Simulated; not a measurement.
H, 1 electrons, occupied as 1s1. Method: scalar-relativistic Kohn-Sham, B86b exchange with PBE correlation, spin-polarised, spherical densities, point nucleus; open shells are filled with parallel spins first; computed with a radial shooting solver on a logarithmic mesh with Libxc functionals.

Normalised radial functions P(r) = r R(r), r in bohr:

| r | 1s up |
|---|---|
| 0.05453 | 0.1053 |
| 0.06348 | 0.1215 |
| 0.07391 | 0.1399 |
| 0.08604 | 0.1608 |
| 0.1002 | 0.1845 |
| 0.1166 | 0.2112 |
| 0.1357 | 0.2410 |
| 0.158 | 0.2742 |
| 0.184 | 0.3108 |
| 0.2142 | 0.3506 |
| 0.2493 | 0.3936 |
| 0.2903 | 0.4391 |
| 0.3379 | 0.4865 |
| 0.3934 | 0.5347 |
| 0.458 | 0.5821 |
| 0.5331 | 0.6268 |
| 0.6207 | 0.6665 |
| 0.7225 | 0.6985 |
| 0.8412 | 0.7198 |
| 0.9792 | 0.7276 |
| 1.14 | 0.7193 |
| 1.338 | 0.6912 |
| 1.557 | 0.6457 |
| 1.813 | 0.5834 |
| 2.111 | 0.5073 |
| 2.457 | 0.4227 |
| 2.861 | 0.3356 |
| 3.33 | 0.2522 |
| 3.877 | 0.1779 |
| 4.513 | 0.1165 |
| 5.254 | 0.0700 |
| 6.117 | 0.0380 |

1s up: eigenvalue -7.649 eV, 0 radial nodes, <r> = 1.54 bohr, 90 % of the charge inside 2.77 bohr.

Time and hardware: the calculation behind this took 0.03 s (wall time) on one thread (processor not recorded).
